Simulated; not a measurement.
Input: A basis named .json is the Basis Set Exchange file of that set.

Input:
```yaml
crystal:
  periodic: [false, false, false]
  atoms:
    - {symbol: Si, position_ang: [-1.18570912, 0.14764476, -0.01563206]}
    - {symbol: Si, position_ang: [1.00481334, -0.04033968, 0.00841917]}
    - {symbol: H, position_ang: [-1.32550406, -1.38275470, 0.07066875]}
    - {symbol: H, position_ang: [1.90470915, -1.24441151, 0.08247083]}
    - {symbol: H, position_ang: [1.95333576, 1.12489513, -0.05215915]}
basis:
  gaussian:
    orbitals: aug-cc-pV_D+d_Z.json
total_charge: -1
magnetization: {spin_polarized: false}
correlation: {method: ccsd_t, electrons: outside_noble_gas}
```

What final total energy does it print?

-579.83775 Eh (CCSD(T)/aug-cc-pV(D+d)Z). The basis has 91 functions.
